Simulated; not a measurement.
C$_{2}$H$_{9}$NOSi$_{2}$ (`C=C[SiH2]N[SiH2]O`). The species carries charge 0 and has multiplicity 1.

| atom | x (Å) | y (Å) | z (Å) |
| --- | --- | --- | --- |
| C1 | -0.213 | -0.092 | 2.161 |
| C2 | 0.993 | -0.384 | 1.680 |
| Si3 | 1.527 | 0.048 | -0.051 |
| N4 | 0.274 | 0.834 | -0.942 |
| Si5 | -0.997 | 0.096 | -1.835 |
| O6 | -2.377 | -0.190 | -0.980 |
| H7 | -0.953 | 0.427 | 1.558 |
| H8 | -0.512 | -0.348 | 3.174 |
| H9 | 1.696 | -0.899 | 2.335 |
| H10 | 1.890 | -1.201 | -0.772 |
| H11 | 2.721 | 0.934 | 0.016 |
| H12 | 0.175 | 1.826 | -0.774 |
| H13 | -1.434 | 1.011 | -2.913 |
| H14 | -0.443 | -1.184 | -2.344 |
| H15 | -2.346 | -0.877 | -0.313 |

Task: What are the harmonic wavenumbers in cm⁻¹ at PBE0-D4/def2-TZVP (finite differences of forces, unscaled)? (Best estimate.)

Result: Computed: 38, 48, 116, 167, 193, 244, 317, 376, 422, 447, 577, 605, 662, 728, 769, 835, 858, 876, 903, 934, 944, 948, 964, 1005, 1019, 1053, 1196, 1288, 1437, 1667, 2208, 2216, 2228, 2258, 3123, 3135, 3210, 3600, 3915.

Task: Is this a minimum?

Result: Yes, all 39 modes are real.

Task: Give the ideal-gas thermochemistry at 298.15 K and 1 bar (rigid rotor, harmonic oscillator; point group C1, symmetry number 1).

Result: Zero-point energy 284.3 kJ/mol; H(298) − E = 311.5 kJ/mol; entropy 401.2 J/(mol·K), of which translation 168.5, rotation 119.1, vibration 113.6; G(298) − E = 191.9 kJ/mol. Modes under 100 cm⁻¹ are hindered rotations or soft bends, so the harmonic entropy is rough.

Task: Rotational constants (cm⁻¹)?

Result: 0.1133, 0.04873, 0.0367.

Wall times of runs on this molecule (15 atoms): PBE0-D4/def2-TZVP relaxation, 39 s; PBE0-D4/def2-TZVP vibrational analysis, 3 min. They ran on one NVIDIA H100 GPU, with 2 threads of AMD EPYC 7R13. The hosts and some GPUs were shared, so the times are rough. The program was a development build.
